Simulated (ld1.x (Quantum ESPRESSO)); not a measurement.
Building the TM potential for nobelium (No) (PBE, fully relativistic).

nobelium, norm-conserving Troullier–Martins (Kleinman–Bylander form), made with ld1.x (Quantum ESPRESSO) 7.5 (PBE, fully relativistic). Core [Xe] 4f14 5d10, reference 5f14 6s2 6p6 6d0 7s0 7p0 (charge +2). Waves: 6s (bound): rc 1.95 bohr; 6p (bound): rc 1.45 bohr; 5f (bound): rc 1.30 bohr; 6d (bound, empty): rc 2.05 bohr. Local part: the d channel. Core correction: a·sin(br)/r model core inside 1.00 bohr.

Open shells are filled in proportion to 2j + 1 (rel_dist='average').

All-electron outer shells of the reference configuration (PBE, scalar-relativistic, ld1.x):

| shell | level (eV) | outermost node (bohr) | outermost maximum (bohr) |
| --- | --- | --- | --- |
| 5p | -317.44 | 0.35 | 0.59 |
| 5d | -161.63 | 0.36 | 0.65 |
| 6s | -79.26 | 0.64 | 1.09 |
| 6p | -40.75 | 0.73 | 1.35 |
| 5f | -20.93 | 0.36 | 0.79 |
| 7s | -16.16 | 1.43 | 2.79 |
| 6d | -12.90 | 0.88 | 2.06 |
| 7p | -10.11 | 1.87 | 3.76 |

Calculated quality:

* Ghost test: no extra level below or beside the all-electron valence levels (s, p1/2, p3/2, f5/2, f7/2, d3/2, d5/2 tested) (spherical-Bessel basis up to 400 Ry, 20 bohr box)
* Largest excitation error: +1675 meV (all-electron minus pseudo) for 5f14 6s2 6p5 6d0 7s2 7p0, out of 7 test configurations

Generation and tests took about 3.3 s on one core of a shared server CPU.
